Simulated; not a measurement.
The gradient vanishes at this geometry of Cl2H4Si2 (drawn as Cl[SiH2][SiH2]Cl).

```xyz
8

Cl     2.0817     1.2168    -1.1411
Si     1.1571    -0.1347     0.1142
Si    -1.1571     0.1346    -0.1143
Cl    -2.0817    -1.2178     1.1401
H      1.5967     0.1435     1.5035
H      1.5817    -1.5009    -0.2780
H     -1.5813     1.5006     0.2792
H     -1.5971    -0.1422    -1.5037
```
Charge 0, spin multiplicity 1.

A frequency calculation with PBE0/def2-TZVP, restricted follows. What does it show?

Minimum. Vibrational wavenumbers (cm⁻¹): 40, 72, 154, 345, 441, 541, 550, 561, 669, 704, 756, 846 (the lowest ones).
